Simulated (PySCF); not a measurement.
## Identify the compound

Molecular formula: C$_{7}$H$_{13}$NSi. Simulated spectra:

1H NMR (500 MHz, computed): δ 7.43 (t, 1H), 3.62 (s, 3H), 3.26 (m, 2H), 3.13 (d, 2H), 2.14 (s, 3H), 1.19 (m, 2H).

13C{1H} NMR (computed): δ 168.6 (CH), 153.7 (C), 130.3 (C), 44.6 (CH2), 41.6 (CH3), 24.8 (CH3), 0.5 (CH2).

[PySCF 2.14.0 with density-fitted response routines: shielding tensors at PBE0/pcSseg-1 (GIAO); geometry from GFN2-xTB; isolated molecule; relativity neglected; fast rotation and ring inversion assumed for equivalent nuclei; a single conformation]

References, each an isolated molecule treated in the same way: 1H (31.72 ppm), 13C (186.93 ppm) against TMS.

Q: Choose the structure that fits.
A. C#C[C@](C)(N[SiH3])C(=C)C
B. C/N=C\C/C(C)=C1/C[SiH2]1
C. C=C(C)/C=N\[SiH2]C(=C)C

A: B. 

- The formula gives 3 degrees of unsaturation (1 ring in the answer).
- 7 carbon signals for 7 carbons: no two carbons are equivalent.
- Carbon types of the structure: 2 × C, 1 × CH, 2 × CH2, 2 × CH3, leaving 2 H on heteroatoms.
- δC 168.6: C=N carbon.
- δC 153.7, 130.3: fully substituted alkene carbon; the olefinic region.
- δC 44.6: allylic sp3 CH2; a saturated carbon with 2 carbon neighbours and no heteroatom attached.
- δC 0.5: three-membered-ring carbon; carbons of three-membered rings are unusually shielded.
- δH 3.13: hydrogen on an allylic sp3 CH2; allylic position.

The others: C=C(C)/C=N\[SiH2]C(=C)C would give 8 signals for carbon-bound and other non-exchanging H, not 6; C#C[C@](C)(N[SiH3])C(=C)C has carbons computed at 152.8, 124.4, 93.2, 80.4, 55.4, 34.1, 19.0, with a different DEPT pattern.

Shifts are as computed. Against solution values, carbons near 30 ppm lie about +3 ppm off and those near 130 ppm about +5 ppm. Of 1309 compounds with measured shifts, 239 miss one by over three times the rms of a fit or turn the order of signals round; such compounds aren't used in these exercises. No couplings were computed; multiplicities are counted from neighbouring protons, with m where these are inequivalent, close in shift, in a saturated or five-membered ring or joined by F or P, and br s for small geminal =CH2 splittings.

Run times: 3 timed runs behind this (PBE0/pcSseg-1 NMR shielding; inputs of 22 atoms) took 56 s to 2.6 min of wall time each, on one thread of various Arm Neoverse and Intel Xeon processors. The hosts were shared with other jobs.
